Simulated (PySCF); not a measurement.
## Dy(OCH3)3: from a saddle point downhill

PySCF 2.14.0, RKS B3LYP, Dy lcecp-1-SVP with ECP55, O def2-SVP, C def2-SVP, H def2-SVP; non-relativistic Hamiltonian with scalar-relativistic core potentials where named; density fitting; no spin-orbit coupling. Relaxed within the symmetry of its start, the geometry (C3h) is

```xyz
16

Dy    0.0000    0.0000    0.0000
O     2.0665    0.0032    0.0000
C     3.4542   -0.0012    0.0000
H     3.8684    0.5148   -0.8899
H     3.8684    0.5148    0.8899
H     3.8680   -1.0302    0.0000
O    -1.0361    1.7881    0.0000
C    -1.7260    2.9920    0.0000
H    -2.3800    3.0927   -0.8899
H    -2.3800    3.0927    0.8899
H    -1.0419    3.8649    0.0000
O    -1.0305   -1.7913    0.0000
C    -1.7281   -2.9908    0.0000
H    -1.4884   -3.6075   -0.8899
H    -1.4884   -3.6075    0.8899
H    -2.8262   -2.8347    0.0000
```

and its lowest harmonic modes are -54, -54, -54, 14, 49, 49 cm⁻¹ (negative: unstable). It was moved along the lowest mode and relaxed again, within the group C3 that the move left.

Problem. Where does it end, and how much lower?

Solution. In C3, 0.000 eV lower, after 3 steps:
```xyz
16

Dy    0.0000    0.0000   -0.0127
O     2.0665    0.0042   -0.0018
C     3.4541   -0.0007    0.0106
H     3.8756    0.2997   -0.9701
H     3.8637    0.7032    0.7634
H     3.8654   -1.0037    0.2452
O    -1.0368    1.7876   -0.0018
C    -1.7265    2.9917    0.0106
H    -2.1973    3.2065   -0.9701
H    -2.5408    2.9945    0.7634
H    -1.0635    3.8493    0.2452
O    -1.0297   -1.7917   -0.0018
C    -1.7276   -2.9910    0.0106
H    -1.6783   -3.5062   -0.9701
H    -1.3229   -3.6977    0.7634
H    -2.8019   -2.8457    0.2452
```

Problem. How do the contacts change?

Solution. 
| contact | saddle (Å) | end (Å) |
| --- | --- | --- |
| Dy1–O2 (OCH3) | 2.067 | 2.067 |
| Dy1–O7 (OCH3) | 2.067 | 2.067 |
| Dy1–O12 (OCH3) | 2.067 | 2.067 |


Problem. Is the end a minimum?

Solution. Probably not: 3 of the modes stay unstable (below −25 cm⁻¹), though so soft as to be near the noise; lowest modes -34, -34, -34, 14, 50, 50 cm⁻¹.

An lcecp potential fixes the number of 4f electrons, so in runs with it no electron can move into or out of that shell.

State: singlet in the valence, with the 4f electrons in the core potential.

Timing: 4 timed runs behind this (inputs of 16 atoms) took 27 s to 4 min of wall time each, on 4 threads of Arm Neoverse V1. The hosts were shared, so the times are rough.
